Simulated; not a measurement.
Two isomers of CH8O2Si2: A = `C[SiH](O)O[SiH3]`, B = `C[Si](O)(O)[SiH3]`.

Gas-phase electronic energies from the program, PBE0-D4/def2-TZVP geometries. CCSD(T)/CBS adds triple-zeta CCSD(T) − MP2 to the extrapolated MP2 energy (def2 sets, frozen cores). DFT in def2-TZVPP. B3LYP here is the variant with VWN-RPA as its local correlation; programs differ in this. Each species was taken in one conformer, which may not be the lowest.

Problem. Which is lower in electronic energy at CCSD(T)/CBS, and by how much? (Estimate.)

Solution. The calculation gave: A, by 120.8 kJ/mol.

Problem. Give E(B) − E(A) in kJ/mol with HF/def2-TZVPP, CCSD/def2-TZVPP, CCSD(T)/def2-TZVPP, B3LYP, PBE0-D4, r2SCAN-D4, ωB97M-V. (Best estimate.)

Solution. Computed: HF/def2-TZVPP 149.6, CCSD/def2-TZVPP 125.2, CCSD(T)/def2-TZVPP 121.1, B3LYP 120.8, PBE0-D4 102.5, r2SCAN-D4 113.6, ωB97M-V 122.4. None reverses the order clearly.

Largest T1 diagnostic: 0.012.

In def2-TZVPP, CCSD(T) changes the Hartree–Fock value by −28.5 kJ/mol (the triples alone add −4.1 kJ/mol) and MP2 changes it by −21.0 kJ/mol. From PBE to PBE0 (25 % exact exchange), in def2-TZVPP and without D4, E(B) − E(A) moves by +9.9 kJ/mol.

Wall times of runs on species here (13 atoms): PBE0-D4/def2-TZVPP single point (2 runs), 2.9 to 3.8 s each; PBE0-D4/def2-TZVP relaxation (2 runs), 52 to 56 s each. They ran on one NVIDIA H100 GPU, with 2 threads of AMD EPYC 7R13. The hosts and some GPUs were shared, so the times are rough. The program was a development build.
